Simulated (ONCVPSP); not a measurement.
Pseudopotential generation for uranium (U): ONCV, PBE, scalar-relativistic.

uranium, optimised norm-conserving Vanderbilt (ONCV), made with ONCVPSP 4.0.1 (PBE, scalar-relativistic). Core [Xe] 4f14 5d10 6s2, reference 5f3 6p6 6d1 7s2. Waves: 7s: rc 3.15 bohr, ncon 4, nbas 7, qcut 2.7 1/bohr, 2 projectors, debl 1.6 Ha; 6p: rc 2.75 bohr, ncon 3, nbas 7, qcut 5.5 1/bohr, 1 projector; 6d: rc 4.00 bohr, ncon 3, nbas 7, qcut 4.5 1/bohr, 2 projectors, debl 1.6 Ha; 5f: rc 1.75 bohr, ncon 4, nbas 8, qcut 8.9 1/bohr, 2 projectors, debl 1.6 Ha. Local part: polynomial inside 1.70 bohr (lpopt 5, dvloc0 0 Ha). Core correction: Teter function, fcfact 1.5, rcfact 1.25.

Problem. Is a potential produced?

Solution. No. ONCVPSP 4.0.1 stopped with "ERROR pspot: first pseudo wave function has node, program will stop": the optimised pseudo-wave of the first projector has a node, so the radial equation cannot be inverted for a potential. It happened in the s channel.

Cost: the ONCVPSP run behind this lasted 1.4 s of wall time on one thread (processor not recorded).
